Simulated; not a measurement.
Q: Calculated with a radial shooting solver on a logarithmic mesh with Libxc functionals: non-relativistic Kohn-Sham, LDA (Slater exchange, Perdew-Wang correlation), spin-polarised, spherical densities, point nucleus; open shells are filled with parallel spins first (spin-orbit coupling, left out, can overturn this in heavy ions). Response by self-consistent Sternheimer equations with the Hartree and adiabatic LDA kernel. For heavy and open-shell atoms this level of theory can miss by tens of per cent. Rank Pr3+, Tc, Pu+, Th3+, Ir, Tm3+, V (NIST ground configurations) by static dipole polarisability, largest first.

A: Pu+ 115.9, V 85.09, Tc 84.82, Ir 67.68, Th3+ 10.79, Pr3+ 7.309, Tm3+ 4.753 bohr^3.

Timing: 7 timed runs behind this took 0.75 to 2.5 s of wall time each (median 1.7 s), on one thread (processor not recorded).
